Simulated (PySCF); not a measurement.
**LrS(OH), singlet: data card**

These are results of PBE/[Lr Stuttgart RSC 1997 with ECP60, S def2-SVP, O def2-SVP, H def2-SVP], scalar-relativistic core potentials, density fitting, no spin–orbit coupling, PySCF, not measurements.

The structure is a minimum.

Coordinates in bohr (charge 0 multiplicity 1):
```
Lr    0.4005    0.0000    0.1621
S    -2.4392    0.0000   -3.1791
O    -1.4844    0.0000    3.4415
H    -3.2204    0.0000    4.0392
```

```
Point group                                                                   : Cs
Bond lengths                                                                  : Lr–O 2.002 Å, Lr–S 2.320 Å, O–H 0.972 Å
Bond angles                                                                   : H–O–Lr 138.9°, O–Lr–S 109.8°
Zero-point energy                                                             : 34.7 kJ/mol
Enthalpy at 298.15 K above 0 K                                                : 14.37 kJ/mol
Entropy at 298.15 K and 1 bar                                                 : 314.7 J/(mol K)
Heat capacity Cp at 298.15 K                                                  : 63.3 J/(mol K)
Rotational symmetry number                                                    : 1
Highest occupied level                                                        : -4.94 eV
Dipole moment                                                                 : 5.89 D
Principal quadrupole moments (Buckingham, traceless) about the centre of mass : -16.57, 6.35, 10.22 D Å
Rotational constants                                                          : 0.3112, 0.09703, 0.07397 cm⁻¹
Lowest empty level                                                            : -3.56 eV
Principal polarisabilities                                                    : 54.3, 64.1, 98.4 bohr³
```

Harmonic modes (masses in u: Lr 262.110, S 31.972, O 15.995, H 1.008):
```json
{"symmetry": "a'", "ω (cm⁻¹)": "131", "IR (km/mol)": "12.1"}
{"symmetry": "a'", "ω (cm⁻¹)": "402", "IR (km/mol)": "162"}
{"symmetry": "a'", "ω (cm⁻¹)": "415", "IR (km/mol)": "18.0"}
{"symmetry": "a''", "ω (cm⁻¹)": "452", "IR (km/mol)": "107"}
{"symmetry": "a'", "ω (cm⁻¹)": "612", "IR (km/mol)": "46.9"}
{"symmetry": "a'", "ω (cm⁻¹)": "3793", "IR (km/mol)": "131"}
```

Charges (e):
```csv
atom,Mulliken,Löwdin,polar tensor,Mayer order to Lr1
Lr1,0.44,-0.28,1.17,–
S2,-0.27,0.23,-0.66,2.48
O3,-0.38,-0.08,-0.82,1.37
H4,0.21,0.12,0.30,0.06
```
Other Mayer orders above 0.3: O–H 0.91.

Mulliken populations on Lr1 (electrons outside its core potential): s 4.62, p 12.38, d 11.44, f 14.12.

Only a few start shapes were tried, so a lower isomer may exist. No spin–orbit coupling is included, which matters more the heavier the element.

The final relaxation and frequency run took 3.1 min on 2 threads of a shared AMD EPYC 7R43 64-Core (Zen 3) host, with 124 basis functions and 18 gradients; the process peaked at 1.2 GiB.
